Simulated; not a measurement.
Reaction (formal exchange of groups at a B–F bond): `FB[SiH3]` + `C=CC(=C)O` → `C=C(O)B[SiH3]` + `C=CF`

Isolated molecules relaxed with PBE0-D4/def2-TZVP; ΔE leaves out vibrations. CCSD(T)/CBS is the MP2 limit (def2-TZVPP, def2-QZVPP) plus CCSD(T) − MP2 in def2-TZVPP, frozen cores. Functionals use def2-TZVPP. B3LYP here is the variant with VWN-RPA as its local correlation; programs differ in this. One conformer a species, not always the lowest.

| level | ΔE (kJ/mol) |
| --- | --- |
| B3LYP-D4 | 170.8 |
| ωB97X-V | 171.0 |

(1) What does CCSD(T)/CBS give? (Best estimate.)

Largest T1 diagnostic among the species: 0.014.

Answers

(1) The program gave: +176.7 kJ/mol. The listed levels differ from it by -5.9, -5.7 kJ/mol.

From PBE to PBE0 (25 % exact exchange), in def2-TZVPP and without D4, ΔE moves by +7.4 kJ/mol.

CCSD(T)/CBS has its own doubt, a few kJ/mol and more with outer-core shells, so smaller differences from it don't rank the levels.

Wall times of runs on species here: PBE0-D4/def2-TZVP vibrational analysis (2 runs), 30 to 35 s each. They ran on 2 threads (processor not recorded). Development build of the program.
